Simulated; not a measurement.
C$_{2}$H$_{8}$NO$_{2}$V (`C[O][V]([CH3])([NH2])=[O]`). Total charge 0; spin multiplicity 1.

```xyz
14

C     0.6828    1.8400   -0.9845
O     1.1756    0.8828   -0.0909
V     0.5485   -0.6991    0.3594
C    -1.0110   -0.3034    1.5852
N    -0.1279   -1.7361   -0.9772
O     1.5544   -1.5379    1.2042
H    -0.3060    1.5788   -1.3848
H     1.3758    1.9528   -1.8241
H     0.5984    2.8028   -0.4714
H    -1.4406   -1.2333    1.9603
H    -0.6428    0.2967    2.4208
H    -1.7693    0.2581    1.0313
H     0.1038   -2.7075   -1.1238
H    -0.7417   -1.3948   -1.7045
```

What are the harmonic wavenumbers in cm⁻¹ at PBE0-D4/def2-TZVP (finite differences of forces, unscaled)? (Best estimate.)

The program gave: 69, 82, 92, 168, 188, 209, 221, 243, 272, 420, 501, 557, 586, 610, 638, 689, 786, 1132, 1139, 1165, 1172, 1195, 1418, 1426, 1469, 1481, 1492, 1531, 3000, 3039, 3072, 3098, 3135, 3156, 3564, 3674.

Is this a minimum?

Yes, all 36 modes are real.

Give the ideal-gas thermochemistry at 298.15 K and 1 bar (rigid rotor, harmonic oscillator; point group C1, symmetry number 1).

Zero-point energy 279.3 kJ/mol; H(298) − E = 307.6 kJ/mol; entropy 402.1 J/(mol·K), of which translation 169.5, rotation 115.6, vibration 117.0; G(298) − E = 187.8 kJ/mol. Modes under 100 cm⁻¹ are hindered rotations or soft bends, so the harmonic entropy is rough.

And at 400, 500, 600, 800 and 1000 K?


```csv
T (K),H − E (kJ/mol),S (J/mol/K),G − E (kJ/mol)
400,323.7,448.3,144.4
500,341.8,488.5,97.5
600,361.6,524.7,46.8
800,405.7,587.9,-64.6
1000,454.3,642.1,-187.7
```

Rotational constants (cm⁻¹)?

0.1115, 0.06624, 0.0632.

Wall-clock times of runs on this molecule (14 atoms): PBE0-D4/def2-TZVP relaxation, 20 s; PBE0-D4/def2-TZVP vibrational analysis, 3.3 min. They ran on one NVIDIA H100 GPU, with 2 threads (processor not recorded). Some GPUs were shared, and the program was a development build.
